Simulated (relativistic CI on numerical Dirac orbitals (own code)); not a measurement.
Radial Dirac CI calculation of Es.

Command:

```sh
python run_levels.py task.json out
```

Input:

```
atom Es  Z=99  charge=0  electrons=99
nucleus A=252  rms_radius_fm=5.8505
hamiltonian dirac-coulomb  breit=on  qed=on  c_scale=1
orbitals kli  potential=per-configuration
slater_scale 1
correlation none
mixing on
grid step=0.0125 r_max=393.8
scf mixing=0.4 start=bare max_iterations=150 tolerance=2e-08 node_fill=0.05
configurations
  [Rn] 5f11 7s2
  [Rn] 5f12 7s
  [Rn] 5f11 7s 8s
end
```

Output:

```
SCF 1: [Rn] 5f11 7s2
 iter      energy (Ha)   residual   last orbital (Ha)
    1    -29754.905658   2.34e+01   -108.43268
    2    -32685.554984   1.48e+01    -48.14167
    3    -32451.919857   2.29e+01     -0.94281
    4    -32896.145574   1.48e+01     -1.49873
    5    -32464.627324   1.68e+01     -2.22525
    6    -33792.206384   5.65e+00     -0.06381
    7    -33916.745331   2.81e+00     -0.08373
    8    -33874.097148   4.05e+00     -0.07027
    9    -33947.466890   1.14e+00     -0.11134
   10    -33952.494878   3.93e-01     -0.20089
   11    -33951.142516   5.97e-01     -0.29052
   12    -33952.367511   3.26e-01     -0.26521
   13    -33952.511118   2.00e-01     -0.28446
   14    -33952.431352   2.70e-01     -0.27261
   15    -33952.266311   4.23e-01     -0.24245
   16    -33952.490675   3.23e-01     -0.23369
   17    -33952.689345   1.74e-01     -0.26443
   18    -33952.697090   5.19e-02     -0.23563
   19    -33952.695841   1.16e-01     -0.22421
   20    -33952.695423   1.18e-01     -0.22140
   21    -33952.698793   3.91e-02     -0.22265
   22    -33952.695625   1.23e-01     -0.21702
   23    -33952.697521   3.53e-02     -0.22604
   24    -33952.696531   1.20e-01     -0.21811
   25    -33952.695933   1.27e-01     -0.20820
   26    -33952.696085   1.30e-01     -0.20418
   27    -33952.695952   1.32e-01     -0.20262
   28    -33952.696040   1.33e-01     -0.20043
      ... 91 steps not shown
SCF 3: [Rn] 5f11 7s 8s
 iter      energy (Ha)   residual   last orbital (Ha)
   20    -33952.578148   1.02e-01     -0.07290
   21    -33952.579892   4.45e-02     -0.07232
   22    -33952.575974   1.66e-03     -0.07229
   23    -33952.575814   2.98e-04     -0.07228
   24    -33952.575836   2.43e-04     -0.07215
   25    -33952.575818   2.40e-05     -0.07213
   26    -33952.575817   3.10e-06     -0.07213
   27    -33952.575817   1.44e-06     -0.07213
   28    -33952.575817   2.87e-07     -0.07213
   29    -33952.575817   1.42e-07     -0.07213
   30    -33952.575817   6.47e-08     -0.07213
   31    -33952.575817   1.98e-08     -0.07213
orbital energies (Ha): 5d3/2 -5.3356  5d5/2 -4.8526  6s -2.3722  6p1/2 -1.5470  6p3/2 -1.0400  5f5/2 -0.4548  5f7/2 -0.3907  7s -0.3975
configuration averages (Ha): Dirac-Coulomb, Breit, QED
  5f11 7s2                    -33952.695729   49.321146   35.248457
  5f12 7s                     -33952.543747   49.318118   35.247160
  5f11 7s 8s                  -33952.575817   49.320851   35.248145
levels: no., configuration, term, J, E (cm-1), weight
   1 5f11 7s2               4I*  15/2             0.0  0.92
   2 5f11 7s2               2G*  9/2          10214.7  0.39
   3 5f11 7s2               4I*  13/2         10773.3  0.97
   4 5f11 7s2               2H*  11/2         11451.9  0.51
   5 5f11 7s2               2P*  3/2          15807.6  0.33
   6 5f11 7s2               4I*  9/2          18715.8  0.41
   7 5f11 7s2               4I*  11/2         21285.3  0.49
   8 5f11 7s2               4F*  5/2          22595.4  0.54
   9 5f11 7s2               4F*  7/2          22644.5  0.84
  10 5f11 7s2               4S*  3/2          24226.8  0.43
  11 5f11 7s 8s             6I*  17/2         24783.4  0.92
  12 5f11 7s 8s             4I*  15/2         25472.6  0.61
  13 5f11 7s 8s             2I*  13/2         26481.9  0.47
  14 5f11 7s2               2K*  15/2         26633.4  0.81
lowest total energy -33868.292517 Ha
end: converged
```

Against the reference input this run has: start potential bare. The reference run ends at -33868.292517 Ha with Breit and QED terms. The change (start potential bare) leaves the energy and the levels as they were.

With so few configurations and no correlation, terms lie too far apart (by 10 to 50 % or more near neutrality), their order can be wrong, and levels of other configurations are missing. Terms and fine structure of an open d or f shell near neutrality can be off by tens of per cent either way.
